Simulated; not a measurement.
Results of a calculation; reference values are marked as such.
All-electron atom: Rh2+ in [Ar] 3d10 4s1.5 4p6 4d7 5p0.5 (fractional occupations, a model configuration). Level of theory: scalar-relativistic Kohn-Sham, LDA (Slater exchange, Perdew-Zunger correlation), spin-polarised, spherical densities, point nucleus; open shells are filled with parallel spins first (spin-orbit coupling, left out, can overturn this in heavy ions) (a radial shooting solver on a logarithmic mesh with Libxc functionals).

Local quantities along the radius. ELF = 1/(1 + alpha^2) is the electron localisation function; alpha = (tau - tau_W)/tau_unif compares the Pauli kinetic energy density with that of the uniform gas (summed over spins). tau is taken from the large components.

```
   r/bohr * ELF (the largest magnitude, 0.999, reaches the edge; | marks zero)
 0.001984 |                                                      *
 0.002291 |                                                      *
 0.002646 |                                                      *
 0.003056 |                                                      *
 0.003529 |                                                      *
 0.004076 |                                                      *
 0.004707 |                                                      *
 0.005436 |                                                      *
 0.006278 |                                                      *
  0.00725 |                                                      *
 0.008373 |                                                      *
  0.00967 |                                                      *
  0.01126 |                                                      *
    0.013 |                                                      *
  0.01501 |                                                     *
  0.01734 |                                                     *
  0.02003 |                                                    *
  0.02313 |                                                  *
  0.02671 |                                             *
  0.03085 |                                      *
  0.03562 |                            *
  0.04114 |                    *
  0.04751 |                *
  0.05487 |                 *
  0.06337 |                       *
  0.07319 |                              *
  0.08452 |                                     *
  0.09761 |                                         *
   0.1127 |                                         *
   0.1302 |                                    *
   0.1504 |                           *
   0.1736 |                  *
   0.2005 |                *
   0.2316 |                     *
   0.2675 |                               *
   0.3089 |                                       *
   0.3567 |                                          *
    0.412 |                                        *
   0.4758 |                               *
   0.5495 |                *
   0.6346 |         *
   0.7329 |               *
   0.8464 |                              *
   0.9775 |                                       *
    1.138 |                                        *
    1.314 |                                    *
    1.518 |                             *
    1.753 |                    *
    2.024 |            *
    2.338 |      *
      2.7 |    *
    3.118 |   *
    3.601 |  *
    4.159 |  *
    4.803 | *
    5.547 |*
    6.406 *
    7.398 *
    8.544 *
```

On this mesh the ELF has minima near r = 0.048, 0.20, 0.63 bohr, which separate the shells, and maxima near 0.098 (0.76), 0.36 (0.77), 1.1 (0.74).

Time and hardware: the calculation behind this took 0.22 s of wall time on one thread of Intel Xeon Platinum 8375C. The host was shared with other jobs, which can slow a run.
